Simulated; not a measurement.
Results of a calculation; reference values are marked as such.
Species: Db4+. Configuration: [Rn] 5f14 6d1.

Code: a radial shooting solver on a logarithmic mesh with Libxc functionals. Model: scalar-relativistic Kohn-Sham, SCAN, spin-polarised, spherical densities, finite nucleus; open shells are filled with parallel spins first (spin-orbit coupling, left out, can overturn this in heavy ions); meta-GGA in the generalised Kohn-Sham scheme; Fermi nuclear charge, rms radius 5.96 fm (estimated from 0.836 A^(1/3) + 0.57 fm).

Energy parts (eV):
part                       energy
total                 -1073518.86
kinetic                1351303.58
electron-nucleus      -2794842.51
Hartree                 386439.80
exchange-correlation    -16419.74

Orbitals (lengths in bohr, moments of r in powers of bohr; r(max) is where P^2 peaks; r(90%) holds 90 % of the orbital's charge):
orbital,occ.,eigenvalue (eV),<r^4>,<r^2>,r(max),r(90%)
1s up,1,-161828.7,9.320e-08,0.0001756,0.006211,0.0208
1s down,1,-161828.7,9.320e-08,0.0001756,0.006211,0.0208
2s up,1,-32013.46,0.00001184,0.002573,0.03877,0.0730
2s down,1,-32013.44,0.00001184,0.002573,0.03877,0.0730
2p up,3,-25093.59,0.00001276,0.002514,0.03475,0.0742
2p down,3,-25093.57,0.00001276,0.002514,0.03475,0.0742
3s up,1,-8462.206,0.0004171,0.01658,0.1110,0.177
3s down,1,-8462.203,0.0004171,0.01658,0.1110,0.177
3p up,3,-6590.788,0.0005655,0.01899,0.1174,0.191
3p down,3,-6590.782,0.0005655,0.01899,0.1174,0.191
3d up,5,-5289.757,0.0004490,0.01608,0.09695,0.181
3d down,5,-5289.743,0.0004490,0.01608,0.09695,0.181
4s up,1,-2359.092,0.007925,0.07461,0.2463,0.367
4s down,1,-2359.066,0.007925,0.07461,0.2463,0.367
4p up,3,-1750.373,0.01199,0.09104,0.2699,0.408
4p down,3,-1750.354,0.01199,0.09104,0.2699,0.408
4d up,5,-1252.186,0.01468,0.09836,0.2725,0.431
4d down,5,-1252.162,0.01468,0.09835,0.2725,0.431
4f up,7,-766.3773,0.01417,0.09113,0.2318,0.428
4f down,7,-766.3537,0.01417,0.09113,0.2318,0.428
5s up,1,-596.5170,0.1232,0.2979,0.4965,0.726
5s down,1,-596.4286,0.1232,0.2980,0.4965,0.726
5p up,3,-399.1680,0.2134,0.3888,0.5610,0.834
5p down,3,-399.1084,0.2135,0.3889,0.5611,0.834
5d up,5,-223.6834,0.3921,0.5136,0.6202,0.973
5d down,5,-223.6417,0.3916,0.5134,0.6203,0.973
5f up,7,-63.5481,1.661,0.9455,0.7200,1.39
5f down,7,-63.3908,1.620,0.9374,0.7197,1.38
6s up,1,-123.0058,2.732,1.385,1.026,1.58
6s down,1,-122.6986,2.704,1.379,1.025,1.57
6p up,3,-76.3985,6.864,2.173,1.247,2.00
6p down,3,-75.7907,6.702,2.150,1.245,1.98
6d up,1,-38.7614,26.93,4.204,1.677,2.82

The highest occupied level is 6d up at -38.761 eV. For comparison, the ionisation energy in NIST's Atomic Spectra Database is 43 eV (theoretical). In exact Kohn-Sham theory the highest level is minus the ionisation energy, but local and semilocal functionals leave it too shallow, through self-interaction and a potential that decays too fast; potentials with the right tail come closer. Summed over all electrons, <r^2> = 44.46 bohr^2, which gives a Langevin (diamagnetic) susceptibility term of -35.2 x 10^-6 cm^3/mol. Spin moment in Bohr magnetons: 1. The density falls to 0.001 e/bohr^3 at r = 3.24 bohr. The electron density at the nucleus is 2.136e+07 e/bohr^3 (large components only).

Empty levels of this run are not shown, since the potential may be unsettled where no density lies.

Cost: the run behind this took 0.41 s (wall time) on one thread (processor not recorded).
